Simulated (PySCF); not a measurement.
Cost against size for one kind of job: PySCF, GIAO PBE0/pcSseg-1 NMR shielding, non-relativistic, gas phase; work: shieldings, ring-centre shieldings, charges and field gradients. Hardware: one thread, x86-64 server (shared host). Times come from a shared host and carry two figures at best.

```json
{"species (SMILES)": "COc1cnc[n-]1", "atoms": "12", "electrons": "52", "basis functions": "144", "SCF cycles": "14", "wall time": "11 s"}
{"species (SMILES)": "COC(=O)c1ccco1", "atoms": "15", "electrons": "66", "basis functions": "183", "SCF cycles": "15", "wall time": "?"}
{"species (SMILES)": "C[Se]c1ccccc1", "atoms": "16", "electrons": "84", "basis functions": "200", "SCF cycles": "12", "wall time": "53 s"}
{"species (SMILES)": "CC[C@H]1CCC[C+]1C", "atoms": "23", "electrons": "62", "basis functions": "211", "SCF cycles": "12", "wall time": "82 s"}
{"species (SMILES)": "CC(Br)=C1C=CC(=O)C=C1", "atoms": "17", "electrons": "98", "basis functions": "229", "SCF cycles": "16", "wall time": "55 s"}
```

Task: Estimate the withheld figures.

Result: `COC(=O)c1ccco1`: 19 s.

Task: Which species took longest, and how many times the shortest run?

Result: `CC[C@H]1CCC[C+]1C`, at 82 s: about 7.5 times the shortest (11 s).
